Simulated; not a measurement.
Q: Bk35+, 62 electrons, occupied as [Kr] 4d10 4f14 5s1 5p1 (not the ground configuration). Method: Dirac Kohn-Sham, LDA (Slater exchange, Perdew-Wang correlation), spin-unpolarised, spherical densities, finite nucleus; open shells fill j = l - 1/2 first; Fermi nuclear charge, rms radius 5.82 fm (estimated from 0.836 A^(1/3) + 0.57 fm); computed with a radial shooting solver on a logarithmic mesh with Libxc functionals.

Spin-orbit splittings of the eigenvalues, e(l+1/2) - e(l-1/2), with zeta = 2 splitting/(2l+1) and mean radii in bohr:

shell  occ.  splitting (eV)  zeta (eV)  <r> j=l-1/2  <r> j=l+1/2
2p        6               ?          ?      0.04176      0.05268
3p        6            1171      781.0       0.1269       0.1463
3d       10           231.1      92.43       0.1257       0.1313
4p        6           322.0      214.7       0.2877       0.3238
4d       10           59.27      23.71       0.3164       0.3266
4f       14           16.69      4.769       0.3065       0.3111
5p        1           107.4      71.63       0.5602       0.6113
5d        0           20.13      8.054       0.6286       0.6419
5f        0           5.575      1.593       0.6642       0.6695
6p        0           50.60      33.73       0.9194       0.9841

Estimate the 2p splitting.

A: 4996 eV (zeta = 3330 eV).

The calculation behind this took 0.13 s of wall time on one thread of Arm Neoverse V2. The host was shared with other jobs.
